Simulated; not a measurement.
A set of 12 reactions (redistribution), with CCSD(T)/CBS values in kJ/mol:

```
                                                                                                    reaction     ΔE
                               `[SiH3]/C=C/C[SiH3]` + `B[S][GaH][Cl]` → `B[S][GaH][SiH3]` + `[SiH3]/C=C\CCl`  168.2
`[NH2][Al]([F])[SiH3]` + `[NH2][AlH][N]([SiH3])[SiH3]` → `N[SiH2][Al]([NH2])[F]` + `[AlH2][N]([SiH3])[SiH3]`   65.6
                                   `[NH2][Al]([F])[SiH3]` + `CB(N)P` → `[NH2][Al]([F])[PH2]` + `CB(N)[SiH3]`  -10.8
                     `C[Si]1([SeH])CO1` + `[CH3][Al]([CH3])[Cl]` → `C[Si]1(Cl)CO1` + `[CH3][Al]([CH3])[SeH]`   11.0
                                       `ClC1([TeH])CC1` + `[SiH3]C=[Se]` → `[Se]=C[TeH]` + `[SiH3]C1(Cl)CC1`  -30.4
               `C#[C][SnH2][C]#C` + `[F][Zr]([F])([Cl])[Cl]` → `C#[C][SnH2][F]` + `C#[C][Zr]([F])([Cl])[Cl]`  109.1
                                                     `SB(Cl)Br` + `N[SiH](O)Cl` → `NB(S)Cl` + `O[SiH](Cl)Br`  -65.8
        `O[Si](O)(O)Cl` + `[O]=[Mo]([F])([F])([Cl])[Cl]` → `O[Si](O)(Cl)Cl` + `[O]=[Mo]([OH])([F])([F])[Cl]`   25.0
                                     `C[O][Ge][S]C` + `C[O][SnH2][SH]` → `C[S][GeH]` + `C[O][SnH]([SH])[O]C`   38.0
                                            `C[Se]BCl` + `[AlH2][SiH2]Cl` → `[AlH2][BH]Cl` + `C[Se][SiH2]Cl`   44.6
                         `BC[SiH2][NH][AlH2]` + `NC[SiH2]S[SiH3]` → `NC[SiH2][NH][AlH2]` + `BC[SiH2]S[SiH3]`    2.7
                            `[CH3][Al]([SiH3])[O][SiH3]` + `C#CBO` → `[CH3][Al]([SiH3])[BH]O` + `C#CO[SiH3]`  359.4
```

Isolated molecules relaxed with PBE0-D4/def2-TZVP; ΔE leaves out vibrations. CBS: MP2 limit from def2 TZ/QZ plus the TZ coupled-cluster correction, frozen cores. This one scheme is used for every species. Double bonds are as drawn, so ΔE can hold a change between cis and trans. DFT in def2-TZVPP. B3LYP here is the variant with VWN-RPA as its local correlation; programs differ in this. Elements past krypton have def2 core potentials. For Br, Ga, Ge, Mo, Se, Sn, Te, Zr outer-core shells are correlated without core-valence functions, which leaves a few kJ/mol of doubt a bond. Scalar relativity is left out up to krypton. One conformer a species, not always the lowest.

(1) Give the mean, mean absolute and largest difference (level minus CCSD(T)/CBS, kJ/mol) for: r2SCAN-D4, PBE0-D4, B3LYP-D4, ωB97M-V, PBE, r2SCAN, B3LYP, MP2/def2-TZVPP, SCS-MP2/def2-TZVPP, CCSD/def2-TZVPP, CCSD(T)/def2-TZVPP, HF/def2-QZVPP, HF/CBS(def2), MP2/CBS(def2). (An estimate is asked.)

The largest T1 diagnostic in the set is 0.024, for `[O]=[Mo]([OH])([F])([F])[Cl]` (customary mark 0.02).

CCSD(T)/CBS is a level of theory with its own doubt, and the functionals carry their triple-zeta basis error, so these figures describe this set and don't rank the functionals.

Answers

(1) The calculation gave: 
```tsv
level	mean	mean absolute	largest
r2SCAN-D4	-0.9	4.7	-18.5
PBE0-D4	-3.1	6.1	-25.7
B3LYP-D4	-1.5	4.0	-10.3
ωB97M-V	-1.2	3.9	8.7
PBE	-4.3	9.2	-35.5
r2SCAN	-0.8	4.9	-18.5
B3LYP	-0.7	4.9	12.2
MP2/def2-TZVPP	4.0	4.9	11.7
SCS-MP2/def2-TZVPP	3.0	3.3	9.1
CCSD/def2-TZVPP	1.6	2.3	6.9
CCSD(T)/def2-TZVPP	1.3	2.2	6.9
HF/def2-QZVPP	2.4	7.2	22.4
HF/CBS(def2)	2.4	7.3	22.4
MP2/CBS(def2)	2.7	3.9	13.2
```

Wall times of runs on species here (5 to 15 atoms): PBE0-D4/def2-TZVPP single point (47 runs), 1.2 to 16 s each on 2 to 4 threads, plus one NVIDIA H100 GPU for 2 of the runs; r2SCAN-D4/def2-TZVPP single point (47 runs), 2.2 to 18 s each on 2 to 4 threads, plus one NVIDIA H100 GPU for 2 of the runs; wB97M-V/def2-TZVPP single point (47 runs), 3.9 to 37 s each on 2 to 4 threads, plus one NVIDIA H100 GPU for 2 of the runs; MP2/def2-QZVPP single point (46 runs), 4.1 to 67 s each on 2 to 4 threads, plus one NVIDIA H100 GPU for 4 of the runs; PBE0-D4/def2-TZVP relaxation (47 runs), 12 s to 3.7 min each on 2 to 4 threads, plus one NVIDIA H100 GPU for 4 of the runs; PBE0-D4/def2-TZVP vibrational analysis (36 runs), 24 s to 4.4 min each on 2 to 4 threads, plus one NVIDIA H100 GPU for one of the runs. They ran on various AMD EPYC, Arm Neoverse and Intel Xeon processors (where recorded). Some hosts and some GPUs were shared, so the times are rough. The program was a development build.
